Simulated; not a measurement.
The numbers below are computed, except where a source is named.
Problem. Ra X, configuration [Xe] 4f14 5d(3/2: 3, 5/2: 6) 6s2 (not the ground configuration). Code: a radial shooting solver on a logarithmic mesh with Libxc functionals. Model: Dirac Kohn-Sham, relativistic LDA (MacDonald-Vosko exchange, VWN5 correlation), spin-unpolarised, spherical densities, finite nucleus; Fermi nuclear charge, rms radius 5.7211 fm.

Spin-orbit splittings of the eigenvalues, e(l+1/2) - e(l-1/2), with zeta = 2 splitting/(2l+1) and mean radii in bohr:

| shell | occ. | splitting (eV) | zeta (eV) | <r> j=l-1/2 | <r> j=l+1/2 |
|---|---|---|---|---|---|
| 2p | 6 | 3029 | 2019 | 0.04944 | 0.05907 |
| 3p | 6 | 690.4 | 460.3 | 0.1485 | 0.1659 |
| 3d | 10 | 144.1 | 57.66 | 0.1434 | 0.1486 |
| 4p | 6 | 176.3 | 117.5 | 0.3438 | 0.3794 |
| 4d | 10 | 32.98 | 13.19 | 0.3781 | 0.3890 |
| 4f | 14 | 8.256 | 2.359 | 0.3842 | 0.3897 |
| 5p | 6 | 39.99 | 26.66 | 0.7621 | 0.8388 |
| 5d | 9 | ? | ? | 0.9453 | 0.9712 |

Estimate the 5d splitting.

Solution. 6.025 eV (zeta = 2.410 eV).

Cost: the run behind this took 0.2 s of wall time on one thread (processor not recorded).
